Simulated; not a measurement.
A nudged elastic band was laid between two geometries of C₃H₈OSi (13 atoms, charge 0, multiplicity 1).

These are results of RKS PBE0-D4/def2-mTZVP, not measurements.

```
movable images  : 9
climbing image  : yes
spring          : 5.0 eV/Å²
optimiser       : quadratic models (default)
start path      : IDPP
force threshold : 0.05 eV/Å
iteration limit : 40
end points      : relaxed
```

First end point:

```xyz
13
Properties=species:S:1:pos:R:3
C -1.503 1.382 0.973
C -0.572 0.595 0.116
C 0.041 -0.537 0.465
Si 1.191 -1.457 -0.668
O 1.540 -0.565 -2.024
H -1.632 0.925 1.956
H -1.136 2.405 1.113
H -2.487 1.468 0.500
H -0.398 0.999 -0.882
H -0.145 -0.934 1.465
H 2.436 -1.808 0.079
H 0.577 -2.709 -1.178
H 2.107 0.201 -1.900
```

Last end point:

```xyz
13
Properties=species:S:1:pos:R:3
C -1.562 1.300 0.990
C -0.660 0.493 0.122
C 0.253 -0.383 0.545
Si 1.342 -1.347 -0.610
O 1.198 -0.798 -2.171
H -2.612 1.082 0.768
H -1.387 1.103 2.050
H -1.423 2.371 0.811
H -0.781 0.646 -0.951
H 0.362 -0.530 1.622
H 2.756 -1.258 -0.138
H 0.953 -2.779 -0.667
H 1.581 0.065 -2.356
```

**Question.** Which bonds break or form, and what moves?

**Answer.** No bond is made or broken. The dihedral H7–C1–C2–C3 goes from 121 to 1°. The two ends are copies of one structure, up to a mirror image or an exchange of like atoms.

**Question.** Give the energies along the band, and the barrier.

**Answer.** The forces met the threshold. The highest image is number 5 of 0 to 10, 0.079 eV above the ends, which have the same energy within 2 meV. A vibrational analysis at the climbing image gives one clearly imaginary mode, 198i cm⁻¹: a first-order saddle point.

| image | path coordinate (Å) | energy (eV) | dihedral H7–C1–C2–C3 (°) |
| --- | --- | --- | --- |
| 0 | 0.00 | 0.000 | 121 |
| 1 | 0.36 | 0.004 | 114 |
| 2 | 0.72 | 0.019 | 103 |
| 3 | 1.08 | 0.044 | 89 |
| 4 | 1.44 | 0.069 | 74 |
| 5 | 1.80 | 0.079 | 60 |
| 6 | 2.15 | 0.069 | 46 |
| 7 | 2.51 | 0.045 | 32 |
| 8 | 2.86 | 0.019 | 19 |
| 9 | 3.22 | 0.004 | 7 |
| 10 | 3.57 | 0.000 | 1 |

**Question.** What is the geometry of the highest image?

**Answer.** 
```xyz
13
Properties=species:S:1:pos:R:3
C -1.556 1.320 0.984
C -0.647 0.515 0.105
C 0.212 -0.413 0.530
Si 1.313 -1.368 -0.619
O 1.258 -0.748 -2.159
H -2.230 0.672 1.551
H -0.986 1.905 1.711
H -2.169 2.013 0.408
H -0.709 0.713 -0.965
H 0.268 -0.612 1.602
H 2.708 -1.355 -0.086
H 0.875 -2.781 -0.757
H 1.683 0.104 -2.292
```

**Question.** What are the harmonic wavenumbers there?

**Answer.** 198i, 94, 128, 170, 232, 324, 434, 593, 706, 728, 802, 851, 928, 947, 975, 996, 1018, 1071, 1082, 1261, 1362, 1420, 1507, 1510, 1700, 2191, 2237, 3052, 3108, 3108, 3126, 3144, 3909 cm⁻¹.

Run time: 3.7 min on 2 threads of Arm Neoverse V2, with other jobs on the host, peak memory 0.3 GiB.
